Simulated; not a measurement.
Ionisation ladder of cerium, from Ce XXIII to Ce XLIV. Each ion is in the ground configuration listed by NIST, and IE = E(next ion) - E(this ion). Calculated with a radial shooting solver on a logarithmic mesh with Libxc functionals: scalar-relativistic Kohn-Sham, r2SCAN, spin-polarised, spherical densities, finite nucleus; open shells are filled with parallel spins first (spin-orbit coupling, left out, can overturn this in heavy ions); meta-GGA in the generalised Kohn-Sham scheme; Fermi nuclear charge, rms radius 4.8771 fm.

species         configuration  E (hartree)  IE, Delta-SCF (eV)  -e(HOMO) (eV)     HOMO  IE, NIST (eV)       kind  error (eV)
Ce XXIII                 [Kr]   -8653.6599              758.73         741.39       4p            749     theory        +9.7
Ce XXIV     [Ar] 3d10 4s2 4p5   -8625.7773              793.77         776.64  4p down            785     theory        +8.8
Ce XXV      [Ar] 3d10 4s2 4p4   -8596.6068              827.97         811.37  4p down            824     theory        +4.0
Ce XXVI     [Ar] 3d10 4s2 4p3   -8566.1795              877.08         859.04    4p up            862     theory       +15.1
Ce XXVII    [Ar] 3d10 4s2 4p2   -8533.9474              913.53         895.72    4p up            924     theory       -10.5
Ce XXVIII   [Ar] 3d10 4s2 4p1   -8500.3757              949.08         931.83    4p up            965     theory       -15.9
Ce XXIX         [Ar] 3d10 4s2   -8465.4976              1062.9         1047.7       4s           1060     theory        +2.9
Ce XXX          [Ar] 3d10 4s1   -8426.4357              1105.4         1090.0    4s up         1103.5  semi-emp.        +1.9
Ce XXXI             [Ar] 3d10   -8385.8128              1919.7         1876.8       3d           1908     theory       +11.7
Ce XXXII             [Ar] 3d9   -8315.2667              2007.5         1964.1  3d down           1994     theory       +13.5
Ce XXXIII            [Ar] 3d8   -8241.4940              2096.2         2052.5  3d down           2087     theory        +9.2
Ce XXXIV             [Ar] 3d7   -8164.4584              2185.9         2141.7  3d down           2185     theory        +0.9
Ce XXXV              [Ar] 3d6   -8084.1283              2276.2         2231.8  3d down           2280     theory        -3.8
Ce XXXVI             [Ar] 3d5   -8000.4799              2403.8         2357.1    3d up           2378     theory       +25.8
Ce XXXVII            [Ar] 3d4   -7912.1412              2499.6         2452.4    3d up           2500     theory        -0.4
Ce XXXVIII           [Ar] 3d3   -7820.2833              2596.3         2548.6    3d up           2600     theory        -3.7
Ce XXXIX             [Ar] 3d2   -7724.8726              2693.7         2645.7    3d up           2706     theory       -12.3
Ce XL                [Ar] 3d1   -7625.8800              2791.8         2743.6    3d up           2806     theory       -14.2
Ce XLI                   [Ar]   -7523.2840              3128.0         3086.0       3p           3087     theory       +41.0
Ce XLII          [Ne] 3s2 3p5   -7408.3335              3213.8         3172.2  3p down           3176     theory       +37.8
Ce XLIII         [Ne] 3s2 3p4   -7290.2300              3297.8         3257.4  3p down           3274     theory       +23.8
Ce XLIV          [Ne] 3s2 3p3   -7169.0394              3419.5         3376.1    3p up           3366     theory       +53.5

Reference values: NIST Atomic Spectra Database (exp. = measured, semi-emp. = semi-empirical, theory = theoretical value adopted there). The ionisation energy per charge of the ion left behind rises most, in proportion, at Ce XXXI ([Ar] 3d10), from 36.847 to 61.924 eV. Open shells are spherical and high-spin; term and fine-structure splittings are not resolved. Spin-orbit splitting is averaged out at the scalar-relativistic level.

Time and hardware: 23 timed runs behind this took 0.08 to 0.14 s of wall time each (median 0.1 s), on one thread (processor not recorded).
